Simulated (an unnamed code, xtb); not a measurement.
One start, two levels: W(O)3 (intended: bonds W1–O2, W1–O3, W1–O4), every atom displaced at random, sigma 0.20 A.

```xyz
4

W      0.2021     0.2403    -0.2294
O      0.1836     0.3657    -1.7430
O      0.7905     0.4328     1.3394
O     -1.1763    -1.0388     0.6329
```
Charge 0, spin multiplicity 3.

With GFN2-xTB (xtb) the first stationary point (minimum) lies 52.3 kcal/mol below the start; the intended bonds are there; point group D3h.

Question: What does B3LYP (VWN5)/def2-TZVP with def2 ECPs, unrestricted (unnamed code) give from the same start?

Answer: The same connectivity: the first stationary point (minimum) lies 106.0 kcal/mol below the start; the intended bonds are there; point group Cs.
Distances (Å): W1–O2 1.721, W1–O3 1.897, W1–O4 1.721; angles (°): O2–W1–O3 116.5, O2–W1–O4 113.6, O3–W1–O4 116.5. Spin–orbit coupling is left out, which matters for heavy atoms. The multiplicity was held at 3; other spin states were not compared, and one may lie lower.
GFN2-xTB: This xTB method has no spin polarisation; the multiplicity only sets the occupations.
B3LYP (VWN5): <S²> = 2.01. Bonds are judged by distance (1.2 times the sum of covalent radii, 1.32 for bridging hydrogen, 1.5 where pieces are held stiffly; atoms across a flat four-ring of two O, N, S or halogen bridges, and doubly bridged s-block atoms, are not joined).
